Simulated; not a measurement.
Computed with an electronic-structure code on PBE0-D4/def2-TZVP structures; ΔE is electronic, products minus reactants. CCSD(T)/CBS is the MP2 limit (def2-TZVPP, def2-QZVPP) plus CCSD(T) − MP2 in def2-TZVPP, frozen cores. This one scheme is used for every species. DFT in def2-TZVPP. For Ge, Se outer-core shells are correlated without core-valence functions, which leaves a few kJ/mol of doubt a bond. Scalar relativity is left out up to krypton. Each species was taken in one conformer, which may not be the lowest. Close contacts that the SMILES don't draw, and that count in the energies: H···Al 1.94 Å in `B[Se][AlH][CH3]`.

Consider the formal exchange of groups at the Se–Ge bond: `B[Se][GeH3]` + `[CH3][AlH2]` → `B[Se][AlH][CH3]` + GeH₄.

Problem. Is it downhill or uphill in electronic energy at CCSD(T)/CBS, and by how much? (Best estimate.)

Solution. The program gave: Downhill: ΔE = -81.1 kJ/mol.

Problem. What do these levels give: ωB97M-V, B2PLYP, PBE, r2SCAN, PBE0, HF/def2-TZVPP, MP2/def2-TZVPP, SCS-MP2/def2-TZVPP, CCSD/def2-TZVPP, CCSD(T)/def2-TZVPP, MP2/def2-QZVPP, SCS-MP2/def2-QZVPP? (Best estimate.)

Solution. Computed: ωB97M-V -76.7, B2PLYP -70.6, PBE -80.5, r2SCAN -84.6, PBE0 -79.4, HF/def2-TZVPP -46.5, MP2/def2-TZVPP -79.7, SCS-MP2/def2-TZVPP -72.1, CCSD/def2-TZVPP -72.3, CCSD(T)/def2-TZVPP -77.4, MP2/def2-QZVPP -82.1, SCS-MP2/def2-QZVPP -74.4 kJ/mol.

Largest T1 diagnostic among the species: 0.014.

In def2-TZVPP, CCSD(T) changes the Hartree–Fock value by −30.9 kJ/mol (the triples alone add −5.1 kJ/mol) and MP2 changes it by −33.2 kJ/mol.

Wall-clock times of runs on species here (5 to 10 atoms): PBE0-D4/def2-TZVPP single point (4 runs), 0.7 to 2.5 s each on 2 to 4 threads; wB97M-V/def2-TZVPP single point (4 runs), 2.8 to 10 s each on 2 to 4 threads; PBE0-D4/def2-TZVP vibrational analysis (3 runs), 17 to 80 s each on 2 to 4 threads; CCSD(T)/def2-QZVPP single point (2 runs), 33 s to 6.2 min each on 2 threads. The processor was Arm Neoverse V2 (where recorded). Some hosts were shared with other jobs. The program was a development build.
